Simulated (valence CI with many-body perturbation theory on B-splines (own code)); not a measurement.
**E1 line list for Ds⁷⁸⁺**

Method: relativistic CI+MBPT: four valence electrons over a frozen Dirac-Fock core [Ar] 3d10, radial functions for each j: 11 s, 11 p, 10 d, 8 f, 5 g, 2 h, with the one-electron correlation potential Σ1, the two-electron term Σ2, the three-electron term Σ3, Breit, model QED; selected CI, second order for the rest, scaled by the run's own slope (own B-spline code, finite nucleus).

No measured spectrum was set against this ion. As an estimate, large intervals hold to a few tenths of a per cent, small ones and those within an open d or f shell to about a per cent. Among the levels kept, up to 590 cm⁻¹ of a level comes from second order outside the variational space, and about a tenth of that is noise between levels of different J, which matters for small intervals.

Lines 101 to 150 of 573 in falling wavelength, among levels below 2878.2 eV, chosen from the strongest by gf and those to the six lowest levels. Wavelengths and rates use the calculated energies. Electric multipoles are in the length gauge with retardation, E1 and E2 with the static RPA response of the core. Weak lines are less certain than strong ones. Lines between different terms over intervals too small for the method are left out, as are lines whose strength nearly cancels. Where a level lies close to another of its J and parity, the split of strength between their lines is uncertain. The highest levels of a list are the least certain.

Levels are named by their leading jj configuration (3d3/2^4 stands for four electrons in 3d with j = 3/2), which in mixed levels can hold well under half, so a name can repeat and another be missing. Letters in brackets count levels of one name in rising energy.

| λ vac (Å) | Upper | Lower | A (s⁻¹) | S (a.u.) with core polarisation | S without |
| --- | --- | --- | --- | --- | --- |
| 35.96 | (4s^2 4p3/2 4f7/2) J=4 | (4s^2 4p3/2 4d5/2) J=3 | 3.58e+11 | 7.39e-02 | 7.65e-02 |
| 35.83 | (4s^2 4d3/2 4f7/2) J=4 | (4s^2 4p3/2 4f5/2) J=3 | 1.97e+11 | 4.02e-02 | 4.16e-02 |
| 35.82 | (4s 4p1/2 4p3/2 4f7/2) J=1 | (4s 4p1/2 4p3/2 4d5/2) J=0 | 2.91e+11 | 1.98e-02 | 2.05e-02 |
| 35.74 | (4s 4p1/2 4p3/2 4f7/2) J=4 [d] | (4s 4p1/2 4p3/2 4d5/2) J=3 [d] | 9.28e+10 | 1.88e-02 | 1.94e-02 |
| 35.64 | (4s^2 4d3/2 4f7/2) J=3 | (4s^2 4p3/2 4f5/2) J=2 | 1.34e+11 | 2.09e-02 | 2.16e-02 |
| 35.41 | (4s 4p1/2 4p3/2 4f7/2) J=4 [a] | (4s 4p1/2 4p3/2 4d5/2) J=3 [a] | 3.41e+11 | 6.72e-02 | 6.95e-02 |
| 35.37 | (4s^2 4p3/2 4f7/2) J=2 | (4s^2 4p3/2 4d5/2) J=1 | 4.82e+11 | 5.27e-02 | 5.46e-02 |
| 35.22 | (4s 4p1/2 4p3/2 4f7/2) J=2 [b] | (4s 4p1/2 4p3/2 4d5/2) J=1 [b] | 2.95e+11 | 3.18e-02 | 3.29e-02 |
| 35.16 | (4s 4p1/2 4p3/2 4f7/2) J=4 [b] | (4s 4p1/2 4p3/2 4d5/2) J=4 [b] | 1.45e+11 | 2.81e-02 | 2.91e-02 |
| 35.15 | (4s 4p1/2 4p3/2 4f7/2) J=2 [a] | (4s 4p1/2 4p3/2 4d5/2) J=1 [a] | 4.72e+11 | 5.06e-02 | 5.24e-02 |
| 35.13 | (4s 4p1/2 4p3/2 4f7/2) J=5 [b] | (4s 4p1/2 4p3/2 4d5/2) J=4 [b] | 2.73e+11 | 6.42e-02 | 6.65e-02 |
| 35.11 | (4s 4p1/2 4p3/2 4f7/2) J=2 [c] | (4s 4p1/2 4p3/2 4d5/2) J=1 [c] | 3.25e+11 | 3.47e-02 | 3.59e-02 |
| 35.09 | (4s 4p1/2^2 4f7/2) J=3 | (4s 4p1/2^2 4d5/2) J=2 | 6.42e+11 | 9.58e-02 | 9.91e-02 |
| 34.91 | (4s 4p1/2 4p3/2 4f7/2) J=3 [b] | (4s 4p1/2 4p3/2 4d5/2) J=2 [b] | 4.15e+11 | 6.09e-02 | 6.31e-02 |
| 34.87 | (4s 4p1/2 4p3/2 4f7/2) J=3 [d] | (4s 4p1/2 4p3/2 4d5/2) J=2 [c] | 3.45e+11 | 5.05e-02 | 5.22e-02 |
| 34.73 | (4s^2 4p1/2 4f7/2) J=4 | (4s^2 4p1/2 4d5/2) J=3 | 6.51e+11 | 1.21e-01 | 1.25e-01 |
| 34.73 | (4s 4p1/2 4p3/2 4f7/2) J=4 [b] | (4s 4p1/2 4p3/2 4d5/2) J=3 [b] | 3.46e+11 | 6.44e-02 | 6.66e-02 |
| 34.67 | (4s^2 4d3/2 4f7/2) J=2 | (4s^2 4d3/2 4d5/2) J=1 | 3.13e+11 | 3.22e-02 | 3.33e-02 |
| 34.66 | (4s 4p1/2 4p3/2 4f7/2) J=3 [a] | (4s 4p1/2 4p3/2 4d5/2) J=2 [a] | 4.40e+11 | 6.34e-02 | 6.56e-02 |
| 34.57 | (4s^2 4p1/2 4f7/2) J=3 | (4s^2 4p1/2 4d5/2) J=2 | 7.66e+11 | 1.09e-01 | 1.13e-01 |
| 34.46 | (4s^2 4d3/2 4f7/2) J=3 | (4s^2 4d3/2 4d5/2) J=2 | 2.88e+11 | 4.06e-02 | 4.21e-02 |
| 34.41 | (4s 4p1/2 4d5/2^2) J=2 [b] | (4s^2 4d3/2 4d5/2) J=1 | 2.41e+11 | 2.42e-02 | 2.51e-02 |
| 34.40 | (4s 4p1/2^2 4f7/2) J=4 | (4s 4p1/2^2 4d5/2) J=3 | 5.91e+11 | 1.07e-01 | 1.10e-01 |
| 34.29 | (4s 4p1/2 4p3/2 4f7/2) J=5 [c] | (4s 4p1/2 4p3/2 4d5/2) J=4 [c] | 4.01e+11 | 8.79e-02 | 9.09e-02 |
| 34.28 | (4s^2 4p3/2 4f7/2) J=3 | (4s^2 4p3/2 4d5/2) J=2 | 6.62e+11 | 9.22e-02 | 9.55e-02 |
| 34.28 | (4s 4p1/2 4p3/2 4f7/2) J=3 [b] | (4s 4p1/2 4p3/2 4d5/2) J=3 [b] | 2.35e+11 | 3.28e-02 | 3.40e-02 |
| 34.21 | (4s 4p1/2 4p3/2 4f7/2) J=2 [b] | (4s 4p1/2 4p3/2 4d5/2) J=2 [b] | 3.65e+11 | 3.61e-02 | 3.74e-02 |
| 34.07 | (4s 4p1/2 4p3/2 4f7/2) J=2 [c] | (4s 4p1/2 4p3/2 4d5/2) J=1 [b] | 1.49e+11 | 1.46e-02 | 1.51e-02 |
| 34.02 | (4s^2 4d3/2 4f7/2) J=4 | (4s^2 4d3/2 4d5/2) J=3 | 4.02e+11 | 7.03e-02 | 7.28e-02 |
| 33.99 | (4s 4p1/2 4p3/2 4f7/2) J=4 [c] | (4s 4p1/2 4p3/2 4d5/2) J=3 [c] | 1.82e+11 | 3.17e-02 | 3.29e-02 |
| 33.92 | (4s 4p1/2 4p3/2 4f7/2) J=3 [c] | (4s 4p1/2 4p3/2 4d5/2) J=3 [c] | 1.34e+11 | 1.81e-02 | 1.87e-02 |
| 33.87 | (4s 4p1/2 4p3/2 4f5/2) J=3 [e] | (4s 4p1/2 4p3/2 4d5/2) J=2 [a] | 1.24e+11 | 1.66e-02 | 1.72e-02 |
| 33.77 | (4s 4p1/2 4p3/2 4f7/2) J=4 [d] | (4s 4p1/2 4p3/2 4d5/2) J=3 [c] | 5.95e+11 | 1.02e-01 | 1.06e-01 |
| 33.57 | (4s^2 4d3/2 4f7/2) J=5 | (4s^2 4d3/2 4d5/2) J=4 | 4.75e+11 | 9.76e-02 | 1.01e-01 |
| 33.48 | (4s 4p1/2 4p3/2 4f7/2) J=6 | (4s 4p1/2 4p3/2 4d5/2) J=5 | 6.74e+11 | 1.62e-01 | 1.68e-01 |
| 33.38 | (4s^2 4p3/2 4f7/2) J=5 | (4s^2 4p3/2 4d5/2) J=4 | 8.90e+11 | 1.80e-01 | 1.86e-01 |
| 33.35 | (4s 4p1/2 4p3/2 4f7/2) J=2 [a] | (4s 4p1/2 4p3/2 4d5/2) J=2 [a] | 2.15e+11 | 1.97e-02 | 2.04e-02 |
| 33.34 | (4s 4p1/2 4p3/2 4f7/2) J=4 [c] | (4s 4p1/2 4p3/2 4d5/2) J=4 [b] | 9.64e+10 | 1.59e-02 | 1.65e-02 |
| 33.32 | (4s 4p1/2 4p3/2 4f7/2) J=5 [a] | (4s 4p1/2 4p3/2 4d5/2) J=4 [a] | 8.07e+11 | 1.62e-01 | 1.68e-01 |
| 33.32 | (4s 4p1/2 4p3/2 4f7/2) J=5 [c] | (4s 4p1/2 4p3/2 4d5/2) J=4 [b] | 3.03e+11 | 6.07e-02 | 6.29e-02 |
| 33.17 | (4s^2 4p3/2 4f7/2) J=4 | (4s^2 4p3/2 4d5/2) J=4 | 1.94e+11 | 3.14e-02 | 3.26e-02 |
| 33.06 | (4s 4p1/2 4p3/2 4f7/2) J=5 [b] | (4s 4p1/2 4p3/2 4d5/2) J=5 | 2.11e+11 | 4.15e-02 | 4.30e-02 |
| 33.01 | (4s^2 4p3/2 4f7/2) J=2 | (4s^2 4p3/2 4d5/2) J=2 | 2.86e+11 | 2.54e-02 | 2.64e-02 |
| 32.96 | (4s 4p1/2^2 4d5/2) J=3 | (4s^2 4p1/2 4d3/2) J=2 | 6.01e+08 | 7.44e-05 | 7.70e-05 |
| 32.74 | (4s 4p1/2 4p3/2 4f7/2) J=4 [d] | (4s 4p1/2 4p3/2 4d5/2) J=3 [b] | 9.12e+10 | 1.42e-02 | 1.47e-02 |
| 32.74 | (4s 4p1/2 4p3/2 4f7/2) J=4 [a] | (4s 4p1/2 4p3/2 4d5/2) J=4 [a] | 1.76e+11 | 2.75e-02 | 2.85e-02 |
| 31.77 | (4s 4p1/2^2 4d5/2) J=2 | (4s^2 4p1/2 4d3/2) J=2 | 1.90e+09 | 1.50e-04 | 1.57e-04 |
| 29.25 | (4s 4p1/2 4d5/2^2) J=2 [a] | (4s 4p1/2 4p3/2 4d5/2) J=1 [c] | 1.93e+11 | 1.19e-02 | 1.23e-02 |
| 28.88 | (4s 4p1/2 4p3/2 4d5/2) J=1 [a] | (4s 4p1/2 4p3/2^2) J=1 [b] | 3.31e+11 | 1.18e-02 | 1.23e-02 |
| 28.80 | (4s^2 4d3/2 4f7/2) J=3 | (4s 4p1/2 4p3/2 4d5/2) J=2 [d] | 1.40e+11 | 1.15e-02 | 1.20e-02 |

Timing: the run behind this needed 2.2 min of wall time on one thread of Arm Neoverse V2. The host was shared with other jobs, which can slow a run.
